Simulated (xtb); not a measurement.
Species: H₄GaN, SMILES `[NH2][GaH2]` (charge 0, multiplicity 1).

Question: Give a relaxed geometry from xtb 6.7.1 with GFN2-xTB.

Answer: This is not unique; one that fits is the end point of this relaxation (other conformers can exist; outside a Z-matrix the atoms follow the SMILES, hydrogens last).
Cartesian coordinates (Å) in one orientation:
```xyz
6

N     -0.949    -0.095     0.017
Ga     0.843     0.086    -0.016
H     -1.623     0.659    -0.039
H     -1.454    -0.971     0.098
H      1.729    -1.179     0.081
H      1.455     1.501    -0.140
```
